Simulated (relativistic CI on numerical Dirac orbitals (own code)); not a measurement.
# Radial parameters of Es37+

Calculated at this level of theory: Dirac-Coulomb-Breit CI, separate exchange-only KLI orbitals for each configuration, QED by a radiative potential, unscaled Slater integrals (own radial code, finite nucleus).

Slater integrals F^k, G^k are unscaled and averaged over j, outside the closed core [Kr] 4d10; ζ comes from projecting the Hamiltonian with its Breit term on Σ l·s of the shell.

- 4f14 5s 5p: G^1(5s,5p) = 231250, ζ(5p) = 642290 cm⁻¹; <r>(5s) = 0.5311, <r^2>(5s) = 0.3147, <r>(5p) = 0.5732, <r^2>(5p) = 0.3682 (bohr units).
- 4f14 5s 5d: G^2(5s,5d) = 160570, ζ(5d) = 70086 cm⁻¹; <r>(5s) = 0.5311, <r^2>(5s) = 0.3146, <r>(5d) = 0.6144, <r^2>(5d) = 0.4249 (bohr units).
- 4f14 5s 5f: G^3(5s,5f) = 121550, ζ(5f) = 12932 cm⁻¹; <r>(5s) = 0.5309, <r^2>(5s) = 0.3145, <r>(5f) = 0.6415, <r^2>(5f) = 0.4673 (bohr units).

Averages of the first 10 configurations, taken without configuration mixing, which lowers the lowest level and can move excited configurations by several eV; other configurations of the list can lie among them:

| Configuration | Parity | States | Average energy above the lowest level (eV) |
| --- | --- | --- | --- |
| 4f14 5s2 | even | 1 | 1.1 |
| 4f14 5s 5p | odd | 12 | 158.9 |
| 4f14 5s 5d | even | 20 | 342.4 |
| 4f14 5s 5f | odd | 28 | 511.4 |
| 4f14 5p 5d | odd | 60 | 504.9 |
| 4f13 5s2 5p | even | 84 | 396.9 |
| 4f14 5s 5g | even | 36 | 659.2 |
| 4f13 5s2 5d | odd | 140 | 583.9 |
| 4f14 5p2 | even | 15 | 324.8 |
| 4f13 5p3 | even | 280 | 729.1 |

The calculation behind this took 4.7 s (wall time) on one thread of Arm Neoverse N1. The host was shared, so the time is rough.
